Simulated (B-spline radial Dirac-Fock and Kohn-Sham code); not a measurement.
Elastic and transport cross sections of californium for positrons

Method: relativistic (Dirac) partial waves in the static field of the Dirac-Fock atom, without polarisation or absorption potentials. Computed with a B-spline atomic structure program. Below a few hundred eV the neglected polarisation potential matters, most of all at small angles. σ_tr1 and σ_tr2 weight the cross section with 1 − P₁ and 1 − P₂ of cos θ; "backward" is the share scattered beyond 90°.

```
energy (eV)  σ (a₀²)  σ_tr1 (a₀²)  σ_tr2 (a₀²)  σ/σ_tr1  backward (%)
        139     25.8         4.45         7.49     5.81           5.1
        280     19.7         2.78         4.78     7.08           4.0
        613     14.3         1.56         2.78     9.18           2.9
        978     11.7         1.07         1.96     11.0           2.3
       1530     9.66        0.724         1.36     13.3           1.8
       1700     9.22        0.658         1.25     14.0           1.6
       3790     6.37        0.299        0.598     21.3          0.95
       5530     5.30        0.201        0.410     26.3          0.74
       6520        ?            ?            ?        ?             ?
      16800     2.94       0.0555        0.121     53.0          0.29
      19100     2.74       0.0472        0.104     58.0          0.26
      22500     2.49       0.0382       0.0852     65.2          0.22
      27100     2.24       0.0300       0.0676     74.7          0.18
      50100     1.57       0.0129       0.0304      121         0.095
      57300     1.45       0.0107       0.0253      136         0.081
      89800     1.12      0.00555       0.0136      201         0.047
```

Question: Fill in the row for 6.52 keV.

Answer: σ = 4.88 a₀², σ_tr1 = 0.168 a₀², σ_tr2 = 0.346 a₀², σ/σ_tr1 = 29.0, backward 0.65 %. The ratio σ/σ_tr1 is roughly the number of elastic collisions that randomise the direction.
